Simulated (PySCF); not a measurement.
CH7BO2Si (SMILES CB(O)O[SiH3]), singlet, geometry from GFN2-xTB.

Here is a job for PySCF.
```python
from pyscf import gto, scf, solvent

mol = gto.M(
    atom='''
B     0.212954    0.217762    0.890000
C     0.078984   -0.516006    2.306541
H    -0.268344   -1.538722    2.200944
H    -0.627937    0.007312    2.947927
H     1.030737   -0.539163    2.833915
O     0.729756    1.469888    0.772616
H     1.011945    1.887124    1.585558
O    -0.193841   -0.397704   -0.221811
Si   -0.398025   -0.370936   -1.823035
H     0.054877    0.872107   -2.448473
H    -1.839955   -0.552177   -1.997479
H     0.385029   -1.513632   -2.295587
''',
    basis='6-31g',
    charge=0,
    spin=0,
    verbose=4,
)

mf = scf.RHF(mol)
mf.kernel()
```

**Question.** What does this run give for the nuclear repulsion energy, HOMO energy, Mulliken (on the basis functions themselves) charges in atom order?

**Answer.** 
| Item | Result |
|---|---|
| nuclear repulsion energy | 220.3261 Eh |
| HOMO energy | -11.95 eV |
| Mulliken (on the basis functions themselves) charges in atom order | B1 1.08, C2 -0.76, H3 0.18, H4 0.16, H5 0.15, O6 -0.79, H7 0.42, O8 -1.04, Si9 1.23, H10 -0.21, H11 -0.21, H12 -0.21 |
